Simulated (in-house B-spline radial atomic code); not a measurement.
Removing one electron from Pu LIX (Pu58+)

Closed shell [Ar] 3d10 4s2 4p6. Computed with a B-spline radial code for spherical atoms: Koopmans values of Dirac-Hartree-Fock plus a diagonal self-energy, in second order or with its direct term screened (direct RPA, with the hole-particle interaction, or full time-dependent Hartree-Fock), linearised in energy; no-pair Dirac-Coulomb Hamiltonian, finite nucleus. Shifts add to the Koopmans value (the ΔSCF shift is orbital relaxation alone); the final value takes TDHF screening with Breit and QED.

Command:
```bash
python run_mb.py task.json out
```
Settings (nuclear radius in fm, box in bohr, cutoff in hartree):
```
basis_form          2
Z                   94
core_configuration  [Ar] 3d10 4s2 4p6
rms_radius          5.8948
mass_number         244
speed_of_light      137.036
box_radius          2.29
lmax                7
intervals           55
virtual_cutoff      35344.0
```

Time taken, with all properties: 14 s on 1 thread of AMD EPYC 9R14 (shared host).

Energies in eV:

| subshell | Koopmans | ΔSCF shift | second order | direct RPA | hole-particle | TDHF | Breit + QED | final |
| --- | --- | --- | --- | --- | --- | --- | --- | --- |
| 4p3/2 | 3841.65 | -0.685 | ? | ? | ? | ? | ? | ? |

Q: What does the self-energy do to 4p3/2?

A: It shifts the removal energy by 1.890 eV in second order, 1.531 with direct RPA, 1.639 with the hole-particle term and 1.705 with TDHF screening (quasi-particle weight 0.996); Breit and QED add -4.538 eV. The final value is 3838.81 eV, against 3836 ± 6 eV (NIST, tabulated theory).
